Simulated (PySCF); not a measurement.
**AtBr: from constants to spectrum**

RHF-CCSD(T) constants of AtBr, ¹Σ⁺ (singlet), closed shell (basis At def2-SVP with ECP60, Br def2-SVP; scalar-relativistic core potentials; PySCF 2.14; masses 209.9871 and 78.9183 u):

```
ωe              : 222.8 cm⁻¹
ωexe            : 0.643 cm⁻¹
Be              : 0.042213 cm⁻¹
αe              : 0.000136 cm⁻¹
D (centrifugal) : 6.06e-09 cm⁻¹
De to At + Br   : 1.59 eV
```

Question: Give the band origin of the fundamental and the first lines of its P and R branches.

Answer: ν0 = ωe − 2ωexe = 221.5 cm⁻¹, B0 = 0.042145, B1 = 0.042009 cm⁻¹.

| J″ | P(J″) − ν0 | R(J″) − ν0 |
| --- | --- | --- |
| 0 |  | 0.084 |
| 1 | -0.084 | 0.168 |
| 2 | -0.169 | 0.251 |
| 3 | -0.254 | 0.334 |
| 4 | -0.339 | 0.417 |
| 5 | -0.424 | 0.500 |
| 6 | -0.510 | 0.582 |

Question: Near which J would the R branch turn back, without centrifugal distortion?

Answer: At J ≈ (B0 + B1)/(2(B0 − B1)) − 1 ≈ 310.

Correlated steps freeze 13 core orbitals. Correlated levels converge slowly with the basis: in double zeta they bind strong bonds too weakly, by up to about 1 eV, and carry superposition errors of some tenths. Spin–orbit coupling is left out, which matters for elements this heavy, above all for dissociation energies. Where the molecule has an RHF reference, its open-shell atoms are computed with UHF.
